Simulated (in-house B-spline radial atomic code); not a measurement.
Successive ionisation energies of einsteinium; each step leads to the configuration of the next row (after the last: [Ne] 3s2 3p1). NIST's values go from ground level to ground level; the uncertainty of those that are theory runs from under 0.1 % in few-electron ions to several per cent in heavy many-electron ones. Computed with a B-spline radial code for spherical atoms: non-relativistic Hartree-Fock, average of the configuration, point nuclei.

This level leaves out relativity, spin-orbit splitting included, which matters for heavy ions.

```json
{"ion": "Es71+", "configuration": "[Ar] 3d10", "ionisation energy (eV)": "8992.8", "tabulated value (eV)": "8960", "tabulated kind": "tabulated theory", "computed minus tabulated (eV)": "33", "highest orbital": "3d", "largest mean radius (bohr)": "0.1532"}
{"ion": "Es72+", "configuration": "[Ar] 3d9", "ionisation energy (eV)": "9177.6", "tabulated value (eV)": "9140", "tabulated kind": "tabulated theory", "computed minus tabulated (eV)": "38", "highest orbital": "3d", "largest mean radius (bohr)": "0.15264"}
{"ion": "Es73+", "configuration": "[Ar] 3d8", "ionisation energy (eV)": "9363.9", "tabulated value (eV)": "9330", "tabulated kind": "tabulated theory", "computed minus tabulated (eV)": "34", "highest orbital": "3d", "largest mean radius (bohr)": "0.15209"}
{"ion": "Es74+", "configuration": "[Ar] 3d7", "ionisation energy (eV)": "9551.7", "tabulated value (eV)": "9530", "tabulated kind": "tabulated theory", "computed minus tabulated (eV)": "22", "highest orbital": "3d", "largest mean radius (bohr)": "0.15153"}
{"ion": "Es75+", "configuration": "[Ar] 3d6", "ionisation energy (eV)": "9740.9", "tabulated value (eV)": "9720", "tabulated kind": "tabulated theory", "computed minus tabulated (eV)": "21", "highest orbital": "3d", "largest mean radius (bohr)": "0.15098"}
{"ion": "Es76+", "configuration": "[Ar] 3d5", "ionisation energy (eV)": "9931.6", "tabulated value (eV)": "9910", "tabulated kind": "tabulated theory", "computed minus tabulated (eV)": "22", "highest orbital": "3d", "largest mean radius (bohr)": "0.15043"}
{"ion": "Es77+", "configuration": "[Ar] 3d4", "ionisation energy (eV)": "10123.8", "tabulated value (eV)": "10400", "tabulated kind": "tabulated theory", "computed minus tabulated (eV)": "-276", "highest orbital": "3d", "largest mean radius (bohr)": "0.14989"}
{"ion": "Es78+", "configuration": "[Ar] 3d3", "ionisation energy (eV)": "10317.4", "tabulated value (eV)": "10590", "tabulated kind": "tabulated theory", "computed minus tabulated (eV)": "-273", "highest orbital": "3d", "largest mean radius (bohr)": "0.14935"}
{"ion": "Es79+", "configuration": "[Ar] 3d2", "ionisation energy (eV)": "10512.5", "tabulated value (eV)": "10810", "tabulated kind": "tabulated theory", "computed minus tabulated (eV)": "-298", "highest orbital": "3d", "largest mean radius (bohr)": "0.14881"}
{"ion": "Es80+", "configuration": "[Ar] 3d1", "ionisation energy (eV)": "10709.0", "tabulated value (eV)": "11010", "tabulated kind": "tabulated theory", "computed minus tabulated (eV)": "-301", "highest orbital": "3d", "largest mean radius (bohr)": "0.14827"}
{"ion": "Es81+", "configuration": "[Ne] 3s2 3p6", "ionisation energy (eV)": "11224.0", "tabulated value (eV)": "11570", "tabulated kind": "tabulated theory", "computed minus tabulated (eV)": "-346", "highest orbital": "3p", "largest mean radius (bohr)": "0.14774"}
{"ion": "Es82+", "configuration": "[Ne] 3s2 3p5", "ionisation energy (eV)": "11391.2", "tabulated value (eV)": "11740", "tabulated kind": "tabulated theory", "computed minus tabulated (eV)": "-349", "highest orbital": "3p", "largest mean radius (bohr)": "0.14735"}
{"ion": "Es83+", "configuration": "[Ne] 3s2 3p4", "ionisation energy (eV)": "11559.3", "tabulated value (eV)": "11930", "tabulated kind": "tabulated theory", "computed minus tabulated (eV)": "-371", "highest orbital": "3p", "largest mean radius (bohr)": "0.14696"}
{"ion": "Es84+", "configuration": "[Ne] 3s2 3p3", "ionisation energy (eV)": "11728.2", "tabulated value (eV)": "12110", "tabulated kind": "tabulated theory", "computed minus tabulated (eV)": "-382", "highest orbital": "3p", "largest mean radius (bohr)": "0.14657"}
{"ion": "Es85+", "configuration": "[Ne] 3s2 3p2", "ionisation energy (eV)": "11898.0", "tabulated value (eV)": "13810", "tabulated kind": "tabulated theory", "computed minus tabulated (eV)": "-1912", "highest orbital": "3p", "largest mean radius (bohr)": "0.14618"}
```

Cost: 16 timed runs behind this took 0.03 to 0.06 s of wall time each (median 0.04 s), on one thread (processor not recorded).
